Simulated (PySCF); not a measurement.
# What settings do to a single point of [NdS(OH)2]−

The sound run of [NdS(OH)2]− (singlet in the valence; each metal's 4f electrons, 3 of them, lie in its core potential, out of spins and levels) uses PySCF 2.14.0, RKS PBE, Nd lcecp-1-SVP with ECP49, S def2-SVP, O def2-SVP, H def2-SVP; non-relativistic Hamiltonian with scalar-relativistic core potentials where named; density fitting; no spin-orbit coupling, grid (50, 194), threshold 1e-8 Eh and 55 cycles, at the relaxed geometry:

```xyz
6

Nd   -0.5497    0.0000   -0.4419
S     1.8538    0.0000    0.2336
O    -1.5937    1.8842    0.0262
H    -1.0768    2.6126    0.4178
O    -1.5937   -1.8842    0.0262
H    -1.0768   -2.6126    0.4178
```

There Nd1 has a Mulliken charge of 0.23 e and the dipole about the centre of mass is 4.97 D. Each run below changes one thing and starts from free metal ions and neutral atoms unless it says otherwise; with 55 cycles, smearing, a level shift and second-order steps follow where DIIS fails, and their cycles count. Energy shifts count from the sound run. On f atoms grids over 110 angular points are at least (60, 302).

```tsv
change	outcome	cycles	energy shift (eV)	largest force component (eV/Å)	charge on Nd1 (e)	dipole about the centre of mass (D)
start from the bare core Hamiltonian, limit 99 cycles	converged	14	0.0000	0.02	0.23	4.97
all coordinates × 0.94	converged	12	0.72	2.93	0.07	4.78
threshold 0.0001	converged	10	0.0000	0.02	0.23	4.97
```

(1) How does the run with this change end: grid (99, 590)?

Forces carry noise of the integration grid, about 0.01 to 0.03 eV/Å.

An lcecp potential fixes the number of 4f electrons, so in runs with it no electron can move into or out of that shell.

Answers

(1) outcome converged, cycles 13, energy shift (eV) 0.0001, largest force component (eV/Å) 0.01, charge on Nd1 (e) 0.23, dipole about the centre of mass (D) 4.97.

Run times: 6 timed runs behind this (inputs of 6 atoms) took 3.2 to 85 s of wall time each (median 5.5 s), on 2 threads of Arm Neoverse V2. The hosts were shared, so the times are rough.
